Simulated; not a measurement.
Species: Ta4+. Configuration: [Xe] 4f14 6s1 (not the ground configuration). Calculated with a radial shooting solver on a logarithmic mesh with Libxc functionals: Dirac Kohn-Sham, PBE, spin-unpolarised, spherical densities, point nucleus.

Normalised radial functions P(r) = r R(r) (large component), r in bohr:

| r | 4d5/2 | 5s1/2 | 4f7/2 |
|---|---|---|---|
| 0.001444 | 0.0000 | 0.0819 | 0.0000 |
| 0.001941 | 0.0001 | 0.1008 | 0.0000 |
| 0.002609 | 0.0002 | 0.1221 | 0.0000 |
| 0.003508 | 0.0004 | 0.1447 | 0.0000 |
| 0.004717 | 0.0009 | 0.1663 | 0.0000 |
| 0.006342 | 0.0021 | 0.1824 | 0.0000 |
| 0.008526 | 0.0049 | 0.1861 | 0.0000 |
| 0.01146 | 0.0108 | 0.1682 | 0.0001 |
| 0.01541 | 0.0237 | 0.1177 | 0.0003 |
| 0.02072 | 0.0501 | 0.0276 | 0.0010 |
| 0.02786 | 0.1017 | -0.0970 | 0.0029 |
| 0.03745 | 0.1953 | -0.2251 | 0.0080 |
| 0.05036 | 0.3482 | -0.2923 | 0.0211 |
| 0.0677 | 0.5608 | -0.2188 | 0.0523 |
| 0.09102 | 0.7842 | 0.0248 | 0.1203 |
| 0.1224 | 0.8867 | 0.3228 | 0.2519 |
| 0.1645 | 0.6766 | 0.4062 | 0.4706 |
| 0.2212 | 0.0464 | 0.0763 | 0.7675 |
| 0.2974 | -0.8189 | -0.4502 | 1.0700 |
| 0.4031 | -1.4540 | -0.5783 | 1.2551 |
| 0.5419 | -1.4531 | -0.0050 | 1.2161 |
| 0.7286 | -0.9740 | 0.7939 | 0.9864 |
| 0.9796 | -0.4438 | 1.1429 | 0.6745 |
| 1.317 | -0.1310 | 0.8892 | 0.3832 |
| 1.771 | -0.0226 | 0.4202 | 0.1727 |
| 2.381 | -0.0019 | 0.1162 | 0.0575 |
| 3.201 | -0.0001 | 0.0167 | 0.0126 |
| 4.303 | 0.0000 | 0.0010 | 0.0015 |
| 5.786 | 0.0000 | 0.0000 | 0.0001 |
| 7.779 | 0.0000 | 0.0000 | 0.0000 |

4d5/2: eigenvalue -263.19 eV, 1 radial node at r = 0.225 bohr, <r> = 0.528 bohr, 90 % of the charge inside 0.793 bohr. 5s1/2: eigenvalue -118.28 eV, 4 radial nodes at r = 0.0223, 0.0888, 0.231, 0.543 bohr, <r> = 1.09 bohr, 90 % of the charge inside 1.56 bohr. 4f7/2: eigenvalue -69.752 eV, 0 radial nodes, <r> = 0.638 bohr, 90 % of the charge inside 1.07 bohr.

Time and hardware: the calculation behind this took 0.18 s of wall time on one thread (processor not recorded).
